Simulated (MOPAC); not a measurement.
MOPAC input (PM3):

```
PM3 1SCF UHF MS=0.5 GEO-OK AUX(PRECISION=9) THREADS=1
HBr2

Br   -0.00000000 1   -0.00000000 1   -1.72518900 1
H     0.00000000 1    0.00000000 1    0.00000000 1
Br    0.00000000 1    0.00000000 1    1.72518900 1
```

Output:

```
 *******************************************************************************
 **                                                                           **
 **                              MOPAC v23.2.5                                **
 **                                                                           **
 *******************************************************************************
 ** MOPAC's Digital Object Identifier: https://doi.org/10.5281/zenodo.6511958 **
 **                                                                           **
 ** Please cite the open-source release paper for use of this MOPAC version:  **
 ** J. E. Moussa and J. J. P. Stewart (2026)                                  **
 ** MOPAC: An open-source semiempirical molecular orbital program             **
 ** J. Open Source Softw., 11(119), 8025, https://doi.org/10.21105/joss.08025 **
 *******************************************************************************

                              PM3 CALCULATION RESULTS

 *******************************************************************************
 *  PM3        - The PM3 Hamiltonian to be used
 *  GEO-OK     - OVERRIDE INTERATOMIC DISTANCE AND OTHER SAFETY CHECKS
 *  UHF        - UNRESTRICTED HARTREE-FOCK CALCULATION
 *  MS=        - IN MECI, MAGNETIC COMPONENT OF SPIN =  0.5
 *  1SCF       - DO 1 SCF AND THEN STOP
 *  AUX        - OUTPUT AUXILIARY INFORMATION
 *******************************************************************************
PM3 1SCF UHF MS=0.5 GEO-OK AUX(PRECISION=9) THREADS=1
 HBr2

   ATOM   CHEMICAL          X               Y               Z
  NUMBER   SYMBOL      (ANGSTROMS)     (ANGSTROMS)     (ANGSTROMS)

     1      Br         -0.00000000  *  -0.00000000  *  -1.72518900  *
     2       H          0.00000000  *   0.00000000  *   0.00000000  *
     3      Br          0.00000000  *   0.00000000  *   1.72518900  *

          CARTESIAN COORDINATES

    NO.       ATOM           X           Y           Z

     1        Br         -0.0000     -0.0000     -1.7252
     2         H          0.0000      0.0000      0.0000
     3        Br          0.0000      0.0000      1.7252

  H: (PM3): J. J. P. STEWART, J. COMP. CHEM. 10, 209 (1989).
 Br: (PM3): J. J. P. STEWART, J. COMP. CHEM. 10, 209 (1989).

           Empirical Formula: H Br2  =     3 atoms

      MOLECULAR POINT GROUP   :   D*h

          UHF CALCULATION, NO. OF ALPHA ELECTRONS =    8
                           NO. OF BETA  ELECTRONS =    7

 -------------------------------------------------------------------------------
 PM3 1SCF UHF MS=0.5 GEO-OK AUX(PRECISION=9) THREADS=1
 HBr2

     1SCF WAS SPECIFIED, SO BFGS WAS NOT USED
     SCF FIELD WAS ACHIEVED

                              PM3 CALCULATION
                                                       MOPAC v23.2.5 Linux

          FINAL HEAT OF FORMATION =         26.84411 KCAL/MOL =     112.31574 KJ/MOL

          COSMO AREA              =        102.93 SQUARE ANGSTROMS
          COSMO VOLUME            =         84.83 CUBIC ANGSTROMS

          IONIZATION POTENTIAL    =         11.390355 EV
          ALPHA SOMO LUMO (EV)    =        -11.390 -0.705
          BETA  SOMO LUMO (EV)    =        -11.690 -4.583
          NO. OF ALPHA ELECTRONS  =          8
          NO. OF BETA  ELECTRONS  =          7
          MOLECULAR WEIGHT        =        160.8159         POINT GROUP:  D*h

          MOLECULAR DIMENSIONS (Angstroms)

            Atom       Atom       Distance
           Br     3   Br     1     3.45038
           Br     3   Br     1     0.00000
           Br     1    H     2     0.00000

          SCF CALCULATIONS        =          1

   ATOM   CHEMICAL          X               Y               Z
  NUMBER   SYMBOL      (ANGSTROMS)     (ANGSTROMS)     (ANGSTROMS)

     1      Br         -0.00000000  *  -0.00000000  *  -1.72518900  *
     2       H          0.00000000  *   0.00000000  *   0.00000000  *
     3      Br          0.00000000  *   0.00000000  *   1.72518900  *

                             CARTESIAN COORDINATES

   1   Br       -0.000000000    -0.000000000    -1.725189000
   2    H        0.000000000     0.000000000     0.000000000
   3   Br        0.000000000     0.000000000     1.725189000

           Empirical Formula: H Br2  =     3 atoms

      MOLECULAR POINT GROUP   :   D*h

          ALPHA EIGENVALUES
 -22.65001 -21.87265 -15.77326 -11.95690 -11.95690 -11.83881 -11.83881 -11.39036
  -0.70507

           BETA EIGENVALUES
 -22.31756 -21.54479 -15.56606 -11.82133 -11.82133 -11.68996 -11.68996  -4.58277
  -0.62826

              NET ATOMIC CHARGES AND DIPOLE CONTRIBUTIONS

  ATOM NO.   TYPE          CHARGE      No. of ELECS.   s-Pop       p-Pop
    1         Br          -0.039616        7.0396     1.96902     5.07060
    2          H           0.079233        0.9208     0.92077
    3         Br          -0.039616        7.0396     1.96902     5.07060
 DIPOLE           X         Y         Z       TOTAL
 POINT-CHG.     0.000     0.000     0.000     0.000
 HYBRID        -0.000    -0.000     0.000     0.000
 SUM           -0.000    -0.000     0.000     0.000

          ATOMIC ORBITAL ELECTRON POPULATIONS

     Atom    s        px        py        pz
    1 Br   1.96902   2.00000   2.00000   1.07060
    2  H   0.92077
    3 Br   1.96902   2.00000   2.00000   1.07060

                    (SZ)    =    0.500000
                    (S**2)  =    0.792140

          ATOMIC ORBITAL SPIN POPULATIONS

    Atom   Total    s     px     py     pz
         Atomic
    1 Br  0.6014  0.006 -0.000 -0.000  0.595
    2  H -0.2028 -0.203
    3 Br  0.6014  0.006 -0.000 -0.000  0.595

 **********************
 *                    *
 * JOB ENDED NORMALLY *
 *                    *
 **********************

 == MOPAC DONE ==
```

The geometry given is a B3LYP-D3(BJ)/def2-TZVP minimum of the species of charge -1 and multiplicity 1, not of this state.
